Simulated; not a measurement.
Hf+, configuration [Xe] 4f14 5d1 6s2. Calculated with a radial shooting solver on a logarithmic mesh with Libxc functionals: scalar-relativistic Kohn-Sham, r2SCAN, spin-polarised, spherical densities, finite nucleus; open shells are filled with parallel spins first (spin-orbit coupling, left out, can overturn this in heavy ions); meta-GGA in the generalised Kohn-Sham scheme; Fermi nuclear charge, rms radius 5.347 fm.

Unscreened Slater integrals over Kohn-Sham orbitals (cm^-1). They are taken over the spin-up orbitals.

| integral | value |
|---|---|
| F0(5d,5d) | 92961 |
| F2(5d,5d) | 46835 |
| F4(5d,5d) | 30361 |
| F0(5d,6s) | 72487 |
| G2(5d,6s) | 22756 |
| F0(5d,4f) | 122300 |
| F2(5d,4f) | 26817 |
| F4(5d,4f) | 12543 |
| G1(5d,4f) | 11718 |
| G3(5d,4f) | 9499.6 |
| G5(5d,4f) | 7228.5 |
| F0(5d,5p) | 111360 |
| F2(5d,5p) | 51095 |
| G1(5d,5p) | 58755 |
| G3(5d,5p) | 35884 |
| F0(6s,6s) | 63686 |
| F0(6s,4f) | 83157 |
| G3(6s,4f) | 2724.6 |
| F0(6s,5p) | 78835 |
| G1(6s,5p) | 6244.9 |
| F0(4f,4f) | 302630 |
| F2(4f,4f) | 143490 |
| F4(4f,4f) | 89974 |
| F6(4f,4f) | 64717 |
| F0(4f,5p) | 180260 |
| F2(4f,5p) | 58757 |
| G2(4f,5p) | 28528 |
| G4(4f,5p) | 22300 |
| F0(5p,5p) | 148300 |
| F2(5p,5p) | 79801 |

Derived for the open shells (J is the average intra-shell exchange parameter used in DFT+U). 5d: Racah B = F2/49 - 5 F4/441 = 611.6 cm^-1, C = 35 F4/441 = 2410 cm^-1, C/B = 3.94, F4/F2 = 0.648, J = (F2 + F4)/14 = 5514 cm^-1.

Cost: the calculation behind this took 0.32 s on one thread (processor not recorded).
